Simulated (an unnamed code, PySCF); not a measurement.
This PySCF input computes a PBE0/def2-TZVPD energy:

```python
from pyscf import gto, scf, dft

mol = gto.M(
    atom='''
    Mg    0.76862717    0.74646260    1.00834911
    Cl    0.69058726   -0.01949835   -1.26968230
    Cl   -1.23314762   -0.50741643    0.55790645
    ''',
    basis='def2-tzvpd',
    charge=0,
    spin=2,
    verbose=4,
)

mf = dft.UKS(mol, xc='pbe0').density_fit(auxbasis='def2-universal-jkfit')
mf.grids.level = 3
mf.conv_tol = 1e-9
mf.max_cycle = 100
mf.max_memory = 1500
mf.kernel()
if not mf.converged:
    mf = mf.newton()
    mf.kernel(mf.make_rdm1())
for _ in range(2):
    mo, _, stable, _ = mf.stability(return_status=True)
    if stable:
        break
    mf.kernel(mf.make_rdm1(mo, mf.mo_occ))
mf.analyze()
```

Write the same calculation for the unnamed code and say what it gives.


Unnamed-code input:
```yaml
crystal:
  periodic: [false, false, false]
  atoms:
    - {symbol: Mg, position_ang: [0.76862717, 0.74646260, 1.00834911]}
    - {symbol: Cl, position_ang: [0.69058726, -0.01949835, -1.26968230]}
    - {symbol: Cl, position_ang: [-1.23314762, -0.50741643, 0.55790645]}
basis:
  gaussian:
    orbitals: def2-TZVPD
hamiltonian:
  xc: {name: PBE0}
magnetization: {spin_polarized: true, initial_magnetization: 2}
output: {forces: true}
```
For this bent triplet MgCl2 (an excited state; the ground state is a linear closed-shell singlet), the unnamed code gives -1120.11713 Eh, and PySCF -1120.11715 Eh, a difference of 0.02 mEh, from the treatment of integrals and grids.
